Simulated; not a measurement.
## Nudged elastic band run: AlGe16H4Cl3

The input (input.yaml):

```yaml
crystal:
  lattice:
    - [8.004449, 0.0, 0.0]
    - [4.002224, 6.932056, 0.0]
    - [0.0, 0.0, 16.634753]
  atoms:
    - { symbol: H, position: [0.1666667, 0.1666667, 0.0601151] }
    - { symbol: H, position: [0.6666667, 0.1666667, 0.0601151] }
    - { symbol: H, position: [0.1666667, 0.6666667, 0.0601151] }
    - { symbol: H, position: [0.6666667, 0.6666667, 0.0601151] }
    - { symbol: Ge, position: [0.1666667, 0.1666667, 0.1532935] }
    - { symbol: Ge, position: [0.6666667, 0.1666667, 0.1532935] }
    - { symbol: Ge, position: [0.1666667, 0.6666667, 0.1532935] }
    - { symbol: Ge, position: [0.6666667, 0.6666667, 0.1532935] }
    - { symbol: Ge, position: [-0.16722646, 0.3353022, 0.2020565] }
    - { symbol: Ge, position: [0.33408281, 0.33510588, 0.20037418] }
    - { symbol: Ge, position: [-0.16579284, 0.83481029, 0.20843748] }
    - { symbol: Ge, position: [0.33417202, 0.83397738, 0.20327756] }
    - { symbol: Ge, position: [-0.18991235, 0.3443923, 0.34986565] }
    - { symbol: Ge, position: [0.33440022, 0.35156899, 0.34619091] }
    - { symbol: Ge, position: [-0.16774368, 0.80959321, 0.36334793] }
    - { symbol: Ge, position: [0.34552364, 0.79654818, 0.35295574] }
    - { symbol: Ge, position: [-0.00343398, -0.0048512, 0.35885774] }
    - { symbol: Ge, position: [0.47787467, 0.01131217, 0.38557427] }
    - { symbol: Ge, position: [0.01445661, 0.46888773, 0.40879837] }
    - { symbol: Ge, position: [0.50328091, 0.48726955, 0.43481771] }
    - { symbol: Al, position: [0.10905895, 0.33797186, 0.54919593] }
    - { symbol: Cl, position: [0.15517491, 0.50741694, 0.63424544] }
    - { symbol: Cl, position: [-0.05327164, 0.20601655, 0.58584905] }
    - { symbol: Cl, position: [0.42164373, 0.06965587, 0.52848677] }
basis:
  ecutwfc: 420.0
kpoints:
  mp_grid: { grid: [2, 2, 1] }
hamiltonian:
  xc: pbe
  pseudopotentials: { kind: paw, paw: { folder: soft_1 } }
scf:
  occupations: { method: gaussian, width: 0.05 }
  lower_state_search: "off"
neb:
  images: 7
  f_tol: 0.03
  initial_path: linear
  max_iterations: 80
  constraints: [{ sites: [0, 1, 2, 3, 4, 5, 6, 7] }]
  final_atoms:
    - { symbol: H, position: [0.1666667, 0.1666667, 0.0601151] }
    - { symbol: H, position: [0.6666667, 0.1666667, 0.0601151] }
    - { symbol: H, position: [0.1666667, 0.6666667, 0.0601151] }
    - { symbol: H, position: [0.6666667, 0.6666667, 0.0601151] }
    - { symbol: Ge, position: [0.1666667, 0.1666667, 0.1532935] }
    - { symbol: Ge, position: [0.6666667, 0.1666667, 0.1532935] }
    - { symbol: Ge, position: [0.1666667, 0.6666667, 0.1532935] }
    - { symbol: Ge, position: [0.6666667, 0.6666667, 0.1532935] }
    - { symbol: Ge, position: [-0.1659172, 0.33510588, 0.20037418] }
    - { symbol: Ge, position: [0.33277353, 0.3353022, 0.2020565] }
    - { symbol: Ge, position: [-0.16582799, 0.83397738, 0.20327756] }
    - { symbol: Ge, position: [0.33420715, 0.83481029, 0.20843748] }
    - { symbol: Ge, position: [-0.16559979, 0.35156899, 0.34619091] }
    - { symbol: Ge, position: [0.31008764, 0.3443923, 0.34986565] }
    - { symbol: Ge, position: [-0.15447637, 0.79654818, 0.35295574] }
    - { symbol: Ge, position: [0.33225631, 0.80959321, 0.36334793] }
    - { symbol: Ge, position: [-0.02212534, 0.01131217, 0.38557427] }
    - { symbol: Ge, position: [0.49656601, -0.0048512, 0.35885774] }
    - { symbol: Ge, position: [0.0032809, 0.48726955, 0.43481771] }
    - { symbol: Ge, position: [0.5144566, 0.46888773, 0.40879837] }
    - { symbol: Al, position: [0.60905894, 0.33797186, 0.54919593] }
    - { symbol: Cl, position: [0.6551749, 0.50741694, 0.63424544] }
    - { symbol: Cl, position: [0.44672835, 0.20601655, 0.58584905] }
    - { symbol: Cl, position: [0.92164372, 0.06965587, 0.52848677] }
  order_check: true
```

Launched with:

```bash
$ dft run input.yaml --threads 4 --pin off --max-ram 10240MiB --backend cpu --events-out ev --progress --plain --runs-dir out
```

Output, in part (warnings, iteration lines):

```
NEB end point (image 0): max|allowed force component| = 1.849e-2 eV/Å (the criterion of neb.relax_end_points is 1.000e-2)
NEB end point (image 8): max|allowed force component| = 1.849e-2 eV/Å (the criterion of neb.relax_end_points is 1.000e-2)
NEB iter   1: max|band force component| = 1.215e0 eV/Å  barrier→ = 1.6407 eV  barrier← = 1.6407 eV  Δτ_max = 0.2000 Å  (103 SCF iters)
NEB iter   2: max|band force component| = 6.962e-1 eV/Å  barrier→ = 1.2143 eV  barrier← = 1.2143 eV  Δτ_max = 0.2000 Å  (64 SCF iters)
NEB iter   3: max|band force component| = 7.634e-1 eV/Å  barrier→ = 1.0968 eV  barrier← = 1.0968 eV  Δτ_max = 0.1004 Å  (64 SCF iters)
NEB iter   4: max|band force component| = 2.783e-1 eV/Å  barrier→ = 1.0009 eV  barrier← = 1.0009 eV  CI = image 4  Δτ_max = 0.2000 Å  (58 SCF iters)
NEB iter   5: max|band force component| = 3.170e-1 eV/Å  barrier→ = 0.9755 eV  barrier← = 0.9755 eV  CI = image 4  Δτ_max = 0.2000 Å  (59 SCF iters)
NEB iter   6: max|band force component| = 3.464e-1 eV/Å  barrier→ = 0.9733 eV  barrier← = 0.9733 eV  CI = image 4  Δτ_max = 0.1014 Å  (62 SCF iters)
NEB iter   7: max|band force component| = 2.568e-1 eV/Å  barrier→ = 0.9582 eV  barrier← = 0.9582 eV  CI = image 4  Δτ_max = 0.1015 Å  (57 SCF iters)
NEB iter   8: max|band force component| = 1.741e-1 eV/Å  barrier→ = 0.9367 eV  barrier← = 0.9367 eV  CI = image 4  Δτ_max = 0.1011 Å  (57 SCF iters)
[... lines left out ...]
```

The run converged. The profile has 2 maxima (images 4, 7) with wells between them (image 6): this band takes more than one step, which may be the mechanism or a detour left from its start path. By the program's own check the climbing image is of a kind that is not told: the force calls were inconclusive, a negative curvature could not be distinguished from the path's own, the only one lies far off the path, or fixed occupations may fill a level only in part (lowest curvatures found: -0.54 and 0.04 eV/Å²). Limits of this set-up: coarse k mesh, thin slab, slab without dipole correction, no dispersion correction for a molecule that may bind weakly, a typed lattice constant that wasn't relaxed here.

Final band (atoms are numbered from 1 in the order of the input):

```tsv
image	path coordinate (Å)	energy (eV)	Ge18–Cl24 (Å)	Ge19–Al21 (Å)	Ge17–Cl24 (Å)
0	0.00	0.00	2.42	2.52	4.68
1	1.16	0.03	2.43	2.52	4.64
2	2.32	0.17	2.43	2.56	4.61
3	3.48	0.54	2.42	2.65	4.71
4	4.64	0.86	2.40	2.90	4.87
5	6.99	0.15	2.43	3.87	4.64
6	9.34	0.07	2.47	4.47	4.28
7	11.69	0.28	3.88	4.25	2.63
8	14.04	0.00	4.68	4.33	2.42
```

Run time: 14 min on 4 threads of AMD EPYC 9R45 (Zen 5) (shared host), peak memory 6 GiB.
